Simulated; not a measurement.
Reaction (β-hydride elimination): `CC(C)[O][InH][F]` → `[F][InH2]` + acetone

Isolated molecules relaxed with PBE0-D4/def2-TZVP; ΔE leaves out vibrations. CCSD(T)/CBS adds triple-zeta CCSD(T) − MP2 to the extrapolated MP2 energy (def2 sets, frozen cores). Functionals use def2-TZVPP. B3LYP here is the variant with VWN-RPA as its local correlation; programs differ in this. def2 core potentials past Kr. For In outer-core shells are correlated without core-valence functions, which leaves a few kJ/mol of doubt a bond. Each species was taken in one conformer, which may not be the lowest.

Q: Is it downhill or uphill in electronic energy at CCSD(T)/CBS, and by how much? (Best estimate.)

A: The calculation gave: Uphill: ΔE = +104.0 kJ/mol.

Q: What do these levels give: r2SCAN-D4, ωB97X-V, PBE, B3LYP, MP2/def2-TZVPP, SCS-MP2/def2-QZVPP? (An estimate is asked.)

A: the program gave: r2SCAN-D4 89.9, ωB97X-V 89.4, PBE 73.1, B3LYP 60.6, MP2/def2-TZVPP 104.2, SCS-MP2/def2-QZVPP 97.3 kJ/mol.

Largest T1 diagnostic among the species: 0.016.

In def2-TZVPP, CCSD(T) changes the Hartree–Fock value by +45.7 kJ/mol (the triples alone add +4.6 kJ/mol) and MP2 changes it by +56.9 kJ/mol. The D4 term adds +17.9 kJ/mol with B3LYP and +9.8 kJ/mol with PBE0; it sums over pairs of atoms, weighted by their polarisabilities, and B3LYP, whose exchange is more repulsive, gets the larger term.

Wall-clock times of runs on species here (4 to 14 atoms): PBE0-D4/def2-TZVPP single point (3 runs), 0.9 to 9 s each on 2 threads, plus one NVIDIA H100 GPU for one of the runs; PBE0-D4/def2-TZVP relaxation (3 runs), 6 to 79 s each on 2 threads, plus one NVIDIA H100 GPU for one of the runs. The processor was AMD EPYC 7R13 (where recorded). Some hosts and some GPUs were shared with other jobs. The program was a development build.
